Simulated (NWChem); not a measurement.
```
                    SMILES   formula  geometry optimised at
-  -----------------------  --------  ---------------------
A                   N[Te]N    N2H4Te          PBE0/def2-SVP
B  [F][Sn]([SH])([SH])[SH]   SnH3S3F          PBE0/def2-SVP
C               CB(O)N=C=O  C2H4BNO2          PBE0/def2-SVP
D          [Br][SnH2][NH2]   SnNH4Br          PBE0/def2-SVP
```

### Question
Rank by dipole moment, lowest first, as NWChem gives it at PBE/def2-SVP; def2 core potentials past Kr. Flexible species stand in one conformer each, which need not be the lowest.

### Answer
B (0.08 D), D (1.82 D), A (2.44 D), C (3.40 D)
